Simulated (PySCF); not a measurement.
# Two-component Hartree-Fock for No⁸⁹⁺ (nobelium, charge +89)

Start: [Ne] 3s2 3p1; 3p3/2 filled at m_j = +3/2. Calculated with PySCF 2.14 in an even-tempered Gaussian basis (17 s from 41 bohr⁻², ratio 2.4; 15 p from 53 bohr⁻², ratio 2.4; 4 d from 170 bohr⁻², ratio 2.6; 4 f from 260 bohr⁻², ratio 2.6): generalised Hartree-Fock with the X2C-1e Hamiltonian and a Gaussian nucleus; one run each with spin-orbit coupling (SO) screened by Boettger's factors, then bare. This is a chosen level, not necessarily the ground level.

```tsv
spinor shell	electrons	ε, screened SO (eV)	ε, bare SO (eV)	weight of nominal j (bare SO)	rms radius, bare SO (bohr)
1s1/2	2	-159642.0	-159636.5	1.000	0.0129
2s1/2	2	-38449.8	-38448.6	1.000	0.0519
2p1/2	2	-37584.5	-37730.8	1.000	0.0427
2p3/2	4	-30963.8	-30934.9	1.000	0.0535
3s1/2	2	-15473.3	-15473.1	1.000	0.127
3p3/2	1	-13381.0	-13372.7	1.000	0.135
```

```
   quantity   screened SO       bare SO
E (hartree)  -24891.76791  -24898.14593
        M_J           3/2           3/2
       ⟨J²⟩         3.750         3.750
       ⟨L²⟩         2.150         2.158
       ⟨S²⟩         0.901         0.908
```

Each row is a mean over spinors that exchange with the open shell spreads, by up to 42.501 eV (3s1/2).

Breit and QED terms are absent; they matter most for the inner s and p1/2 levels.

Densities and radii are taken from the X2C orbitals without a picture-change correction, which distorts them close to the nucleus.
